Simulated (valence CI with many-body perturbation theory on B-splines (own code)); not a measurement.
**Og CXIII: electric-dipole lines**

Level of theory: configuration interaction combined with many-body perturbation theory (CI+MBPT): four valence electrons over a frozen Dirac-Fock core [He], a basis of 11 s, 11 p, 9 d, 7 f, 5 g, 2 h, 1 i functions for each j, with the one-electron correlation potential Σ1 (screened to all orders), the two-electron term Σ2, the three-electron term Σ3, Breit, model QED; selected single and double excitations, second order for the rest (own B-spline code, finite nucleus).

No measured spectrum was set against this ion. As an estimate, large intervals hold to a few tenths of a per cent, small ones and those within an open d or f shell to about a per cent. Among the levels kept, up to 300 cm⁻¹ of a level comes from second order outside the variational space, and about a tenth of that is noise between levels of different J, which matters for small intervals. The start configuration was taken from a lighter ion of the sequence.

Lines 201 to 236 of 236 in falling wavelength, among levels below 399550 × 10³ cm⁻¹, chosen from the strongest by gf and those to the six lowest levels. Wavelengths and rates use the calculated energies. Electric multipoles are in the length gauge, E1 and E2 with the static RPA response of the core. Weak lines are less certain than strong ones. Lines between different terms over intervals too small for the method are left out, as are lines whose strength nearly cancels. The highest levels of a list are the least certain.

Levels are named by their leading jj configuration (3d3/2^4 stands for four electrons in 3d with j = 3/2), which in mixed levels can hold well under half, so a name can repeat and another be missing. Letters in brackets count levels of one name in rising energy.

| λ vac (nm) | Upper | Lower | A (s⁻¹) | log gf | Branch % |
| --- | --- | --- | --- | --- | --- |
| 0.04789 | (2s 2p1/2^2 3p3/2) J=1 | (2s^2 2p1/2 2p3/2) J=1 | 7.13e+12 | -3.13 | 0.6 |
| 0.04727 | (2s 2p1/2^2 3d5/2) J=2 | (2s 2p1/2^2 2p3/2) J=1 | 9.37e+15 | 0.20 | 87.1 |
| 0.04698 | (2s 2p1/2^2 3d5/2) J=3 | (2s 2p1/2^2 2p3/2) J=2 | 1.04e+16 | 0.38 | 99.9 |
| 0.04694 | (2s 2p1/2^2 3d5/2) J=2 | (2s 2p1/2^2 2p3/2) J=2 | 9.86e+14 | -0.79 | 9.2 |
| 0.04692 | (2s^2 2p1/2 3d5/2) J=3 | (2s^2 2p1/2 2p3/2) J=2 | 1.05e+16 | 0.38 | 99.9 |
| 0.04692 | (2s^2 2p1/2 3d5/2) J=2 | (2s^2 2p1/2 2p3/2) J=2 | 1.06e+15 | -0.76 | 10.1 |
| 0.04691 | (2s^2 2p1/2 3d5/2) J=2 | (2s^2 2p1/2 2p3/2) J=1 | 9.48e+15 | 0.19 | 89.8 |
| 0.03976 | (2p1/2 2p3/2^3) J=1 | (2s 2p1/2^2 2p3/2) J=1 | 1.54e+12 | -3.96 | 0.0 |
| 0.03976 | (2p1/2 2p3/2^3) J=2 | (2s 2p1/2^2 2p3/2) J=1 | 1.20e+11 | -4.85 | 0.0 |
| 0.03974 | (2s 2p1/2 2p3/2^2) J=1 [a] | (2s^2 2p1/2^2) J=0 | 1.09e+11 | -5.11 | 0.0 |
| 0.03974 | (2s 2p1/2 2p3/2^2) J=1 [b] | (2s^2 2p1/2^2) J=0 | 1.08e+12 | -4.12 | 0.0 |
| 0.03961 | (2s 2p3/2^3) J=2 | (2s^2 2p1/2 2p3/2) J=2 | 2.26e+11 | -4.58 | 0.0 |
| 0.03961 | (2s 2p3/2^3) J=2 | (2s^2 2p1/2 2p3/2) J=1 | 1.28e+11 | -4.82 | 0.0 |
| 0.03953 | (2p1/2 2p3/2^3) J=1 | (2s 2p1/2^2 2p3/2) J=2 | 2.08e+11 | -4.83 | 0.0 |
| 0.03952 | (2p1/2 2p3/2^3) J=2 | (2s 2p1/2^2 2p3/2) J=2 | 2.32e+11 | -4.57 | 0.0 |
| 0.03938 | (2s 2p3/2^3) J=1 | (2s^2 2p1/2 2p3/2) J=2 | 2.21e+11 | -4.81 | 0.0 |
| 0.03938 | (2s 2p3/2^3) J=1 | (2s^2 2p1/2 2p3/2) J=1 | 1.54e+12 | -3.97 | 0.0 |
| 0.03863 | (2s^2 2p1/2 4p1/2) J=1 | (2s 2p1/2^2 2p3/2) J=1 | 5.60e+10 | -5.42 | 0.0 |
| 0.03858 | (2s^2 2p1/2 4p1/2) J=0 | (2s 2p1/2^2 2p3/2) J=1 | 2.43e+12 | -4.27 | 0.2 |
| 0.03841 | (2s^2 2p1/2 4p1/2) J=1 | (2s 2p1/2^2 2p3/2) J=2 | 1.87e+11 | -4.91 | 0.0 |
| 0.03820 | (2s 2p1/2^2 4s) J=1 | (2s 2p1/2^2 2p3/2) J=1 | 1.53e+14 | -2.00 | 8.0 |
| 0.03816 | (2s 2p1/2^2 4s) J=0 | (2s 2p1/2^2 2p3/2) J=1 | 9.31e+14 | -1.69 | 49.5 |
| 0.03798 | (2s 2p1/2^2 4s) J=1 | (2s 2p1/2^2 2p3/2) J=2 | 8.12e+14 | -1.28 | 42.2 |
| 0.03795 | (2s^2 2p1/2 4s) J=1 | (2s^2 2p1/2 2p3/2) J=2 | 8.09e+14 | -1.28 | 38.6 |
| 0.03795 | (2s^2 2p1/2 4s) J=0 | (2s^2 2p1/2 2p3/2) J=1 | 9.62e+14 | -1.68 | 50.1 |
| 0.03794 | (2s^2 2p1/2 4s) J=1 | (2s^2 2p1/2 2p3/2) J=1 | 1.61e+14 | -1.98 | 7.7 |
| 0.03744 | (2s 2p1/2^2 4p1/2) J=1 | (2s^2 2p1/2 2p3/2) J=2 | 1.97e+11 | -4.91 | 0.0 |
| 0.03743 | (2s 2p1/2^2 4p1/2) J=0 | (2s^2 2p1/2 2p3/2) J=1 | 2.08e+12 | -4.36 | 0.2 |
| 0.03743 | (2s 2p1/2^2 4p1/2) J=1 | (2s^2 2p1/2 2p3/2) J=1 | 1.01e+11 | -5.19 | 0.0 |
| 0.03439 | (2s^2 2p1/2 3s) J=1 | (2s^2 2p1/2^2) J=0 | 3.75e+14 | -1.70 | 11.2 |
| 0.03389 | (2s 2p1/2^2 3p1/2) J=1 | (2s^2 2p1/2^2) J=0 | 5.39e+15 | -0.55 | 99.1 |
| 0.03035 | (2s^2 2p1/2 3d3/2) J=1 | (2s^2 2p1/2^2) J=0 | 1.61e+16 | -0.18 | 89.0 |
| 0.03014 | (2s 2p1/2^2 3p3/2) J=1 | (2s^2 2p1/2^2) J=0 | 9.55e+14 | -1.41 | 74.2 |
| 0.02653 | (2s 2p3/2^3) J=1 | (2s^2 2p1/2^2) J=0 | 2.27e+06 | -10.14 | 0.0 |
| 0.02587 | (2s^2 2p1/2 4s) J=1 | (2s^2 2p1/2^2) J=0 | 1.67e+14 | -2.30 | 8.0 |
| 0.02563 | (2s 2p1/2^2 4p1/2) J=1 | (2s^2 2p1/2^2) J=0 | 1.97e+15 | -1.23 | 61.2 |

Problem. How does gf follow from A for the line at 0.03439 nm?

Solution. gf = 1.4992 × (2J+1)_upper × A / σ², with σ = 290740585 cm⁻¹ and 2J+1 = 3: gf = 0.0199.

Timing: the calculation behind this needed 2.8 min of wall time on one thread of Arm Neoverse V1. The host was shared with other jobs.
